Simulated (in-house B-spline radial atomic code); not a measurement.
A calculation on Th V (Th4+): its settings, and results tabulated from the run. Computed with a radial B-spline atomic code at the basis-set limit: scalar-relativistic (X2C) LDA VWN5, spin-polarised, spherical fractional occupations, Fermi nucleus of rms radius 5.7848 fm.

Command:
```bash
python run_scf.py task.json out
```
Settings (nuclear radius in fm, mass in u):
```
Z                90
configuration    [Xe] 4f14 5d10 6s2 6p6
hamiltonian      x2c
method           lda,vwn
spin_polarised   True
nucleus          fermi
rms_radius       5.7848
atomic_mass      232.03805
speed_of_light   137.035999084
```

Output (hartree, bohr):
```
 radial grid: 73 intervals, B-splines of order 8, outer radius 40.8511 bohr

 iter        energy (Eh)    residual
    1      -26433.596767    1.33e+00
    2      -26437.439059    2.01e-01
    3      -26438.267393    5.35e-02
    4      -26438.329567    1.91e-02
    5      -26438.334841    6.31e-03
    6      -26438.335855    1.03e-03
    7      -26438.335875    1.72e-04
    8      -26438.335876    1.45e-05
    9      -26438.335876    8.51e-07

 total energy                    -26438.33588
 kinetic                           32004.4541
 electron-nucleus                 -67819.4280
 Hartree                            9826.5070
 exchange-correlation               -449.8691

 orbital      occ     eigenvalue          <r>       <r^2>       <1/r>       r_max
 1s up      1.000     -4019.8454    0.0131871 0.000250313     135.216    0.007394
 1s down    1.000     -4019.8454    0.0131871 0.000250313     135.216    0.007394
 2s up      1.000      -746.2611    0.0582751  0.00409603     32.2548     0.04978
 2s down    1.000      -746.2611    0.0582751  0.00409603     32.2548     0.04978
 2p up      3.000      -630.0466     0.054066  0.00359899     24.0475     0.04159
 2p down    3.000      -630.0466     0.054066  0.00359899     24.0475     0.04159
 3s up      1.000      -188.0004     0.152227   0.0266761     11.4164      0.1415
 3s down    1.000      -188.0004     0.152227   0.0266761     11.4164      0.1415
 3p up      3.000      -155.3627     0.155395   0.0281343     9.27648       0.143
 3p down    3.000      -155.3627     0.155395   0.0281343     9.27648       0.143
 3d up      5.000      -123.9032     0.142159   0.0236362     8.42698       0.117
 3d down    5.000      -123.9032     0.142159   0.0236362     8.42698       0.117
 4s up      1.000       -48.1580     0.331996    0.124587     4.79395      0.3158
 4s down    1.000       -48.1580     0.331996    0.124587     4.79395      0.3158
 4p up      3.000       -37.4036     0.355305    0.143553      4.0293       0.335
 4p down    3.000       -37.4036     0.355305    0.143553      4.0293       0.335
 4d up      5.000       -25.6382     0.370992    0.158562     3.58023      0.3397
 4d down    5.000       -25.6382     0.370992    0.158562     3.58023      0.3397
 5s up      1.000       -11.5759     0.698008    0.544861     2.08055      0.6608
 5s down    1.000       -11.5759     0.698008    0.544861     2.08055      0.6608
 5p up      3.000        -8.2610     0.782265     0.68705     1.74967      0.7307
 5p down    3.000        -8.2610     0.782265     0.68705     1.74967      0.7307
 4f up      7.000       -13.3166     0.370545    0.161299     3.21924      0.2961
 4f down    7.000       -13.3166     0.370545    0.161299     3.21924      0.2961
 5d up      5.000        -4.5507      0.92893    0.979928     1.42496      0.8355
 5d down    5.000        -4.5507      0.92893    0.979928     1.42496      0.8355
 6s up      1.000        -2.8797      1.51774      2.5646    0.884751       1.408
 6s down    1.000        -2.8797      1.51774      2.5646    0.884751       1.408
 6p up      3.000        -2.0361      1.80376     3.62925    0.719397       1.651
 6p down    3.000        -2.0361      1.80376     3.62925    0.719397       1.651
```

Run time, properties included: 0.8 s on 1 thread of Arm Neoverse N1, with other jobs on the host.

One-electron X2C: radii and densities carry no picture-change correction, so inner-shell <1/r> comes out high (for 1s by about 2 % at Z = 33, 5 % at 54, 10 % at 75, 30 % at 118) and <r> low.
